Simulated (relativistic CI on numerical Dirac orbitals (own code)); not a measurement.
Cm⁵⁸⁺: sensitivity of the levels to the model

Base calculation: Dirac-Coulomb-Breit CI, KLI orbitals optimised for each configuration, QED by a radiative potential, unscaled Slater integrals.

Configurations in the expansion (outside the closed core [Ar] 3d10): 4s²4p⁶4d², 4s²4p⁶4d4f, 4s²4p⁵4d³, 4s²4p⁵4d²4f, 4s4p⁶4d³, 4s4p⁶4d²4f, 4s²4p⁶4f5s, 4s²4p⁶4d5s, 4s²4p⁶4d5p, 4s²4p⁶4f², 4s²4p⁵4f³, 4s4p⁶4f³, 4s²4p⁶4f5p, 4s²4p⁵4f²5p, 4s4p⁶4f²5p. Double excitations out of closed p, d and f shells are left out; levels of such configurations are missing from the list, as are those of other unlisted configurations, and high levels can miss mixing partners.

Variants: (1) P86 correlation estimate; (2) configuration mixing switched off; (3) only the first 3 configurations. Shifts of the energy above 4s²4p⁶4d² ³F2, in eV, for the lowest level and the first level of each name with at least 55 % of one term (blank where a level changes its place among those of its configuration and J or its character, or is not in the variant):

```tsv
Level	Base	Δ(1)	Δ(2)	Δ(3)
4s²4p⁶4d² ³F2	0.000	0.000	0.000	0.000
4s²4p⁶4d² ³P0	13.546	-0.001	+0.158	+0.158
4s²4p⁶4d² ³F3	72.335	+0.001	-0.003	-0.003
4s²4p⁶4d² ³P1	80.427	0.000	+0.375	+0.375
4s²4p⁶4d² ¹G4	80.573	+0.001	+0.236	+0.236
4s²4p⁶4d² ³F4	149.364	+0.001	+0.118	+0.118
4s²4p⁶4d² ¹S0	168.420	-0.004	-0.283	-0.283
4s²4p⁶4d4f ³H°4	359.632	+2.086	-2.514	-3.383
4s²4p⁵4d³ ³P°1	393.798	+0.241	-3.302	-3.459
4s²4p⁵4d³ ³I°7	394.561	+0.235	-3.015	-3.015
```

At this charge energies of transitions that change n are usually good to better than 1 %, and those within a shell (Δn = 0) to a few per cent.

Ionisation energy from the two ground configurations alone: base 3678.74 eV; P86 correlation estimate 3680.81 eV. The NIST ASD value (theoretical) is 3679 eV.

LS names give the leading component of a level, which can be under half, so a name can repeat, a term be missing and a line seem to break the LS rules.

Time and hardware: 4 timed runs behind this took 0.38 to 2.1 s of wall time each, on one thread of Arm Neoverse N1. The hosts were shared, so the times are rough.
